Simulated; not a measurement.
The uranium ion U69+, [Ar] 3d5. Method: non-relativistic Kohn-Sham, LDA (Slater exchange, Perdew-Wang correlation), spin-polarised, spherical densities, point nucleus; computed with a radial shooting solver on a logarithmic mesh with Libxc functionals. Every spin shell is full or empty, so the densities are truly spherical. Functionals are evaluated on that one density, not self-consistently. Rank these exchange functionals by their error against the exact value of the orbitals, and give that value: LDA, PW86, WC, AM05, EV93, APBE, TPSS, r2SCAN, MS2, Tao-Mo, TASK.

Answer. Exact: -243.534 hartree. From best to worst, with 100 (|E| - |E exact|)/|E exact| (equal figures are ties): EV93 +0.03, r2SCAN -0.17, APBE +0.22, PW86 -0.24, TPSS -0.31, MS2 -0.62, Tao-Mo -0.84, WC -1.16, TASK -2.14, AM05 -5.15, LDA -5.74.

Time and hardware: the run behind this needed 0.11 s of wall time on one thread (processor not recorded).
